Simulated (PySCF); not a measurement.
Isomers of C6H9N, one GFN2-xTB conformer each. Single-point energies are computed at wB97X-D/def2-SVPD (PySCF, gas phase, no added dispersion term), electronic only.

```
            SMILES  GFN2-xTB relative energy (kcal/mol)
    C=CC(=C)/C=N\C                                 40.6
[H]/N=C\C(=C)C1CC1                                 39.7
        N#CC1CCCC1                                  0.0
```

Conformers: `[CH2:1]=[CH:2][C:3](=[CH2:4])/[CH:5]=[N:6]\[CH3:7]` with C1–C2–C3–C4 -171°, C2–C3–C5–N6 -119°; `[H]/[N:4]=[CH:3]\[C:2](=[CH2:1])[CH:5]1[CH2:6][CH2:7]1` with C1–C2–C3–N4 -3°, C1–C2–C5–C6 -143°; `[N:1]#[C:2][CH:3]1[CH2:4][CH2:5][CH2:6][CH2:7]1` with C2–C3–C4–C5 102°, C3–C4–C5–C6 37°, C4–C5–C6–C7 -43°, C5–C6–C7–C3 31°.

Question: What does wB97X-D/def2-SVPD give for the same structures?

Answer: 
| SMILES | wB97X-D/def2-SVPD E (Eh) | wB97X-D/def2-SVPD (kcal/mol) | GFN2-xTB (kcal/mol) | point group |
| --- | --- | --- | --- | --- |
| N#CC1CCCC1 | -288.49983 | 0.0 | 0.0 | C1 |
| [H]/N=C\C(=C)C1CC1 | -288.43614 | 40.0 | 39.7 | near Cs |
| C=CC(=C)/C=N\C | -288.43435 | 41.1 | 40.6 | C1 |

Both levels put the same isomer lowest; measured from each level's own lowest isomer, the values differ by up to 0.5 kcal/mol (C=CC(=C)/C=N\C: 40.6 against 41.1). As drawn, the lowest has a C≡N group, which the highest lacks; the highest has a C=N bond and a C=C bond outside aromatic rings, which the lowest lacks. Neighbours under 2.5 kcal/mol apart ([H]/N=C\C(=C)C1CC1 and C=CC(=C)/C=N\C) can change places with a better method, another conformer or zero-point energy.

Question: Which frontier levels, dipoles and rotational constants go with these structures?

Answer: 
| SMILES | HOMO (eV, wB97X-D/def2-SVPD) | LUMO (eV) | dipole (D) | A, B, C (MHz) |
| --- | --- | --- | --- | --- |
| N#CC1CCCC1 | -10.95 | 1.97 | 4.39 | 5318, 2014, 1746 |
| [H]/N=C\C(=C)C1CC1 | -8.93 | 0.33 | 2.68 | 4767, 1938, 1545 |
| C=CC(=C)/C=N\C | -8.82 | 0.53 | 1.88 | 4107, 1978, 1565 |

Timing: 3 timed runs behind this (TDDFT wB97X-D/def2-SVPD; inputs of 16 atoms) took 36 to 57 s of wall time each, on one thread (processor not recorded).
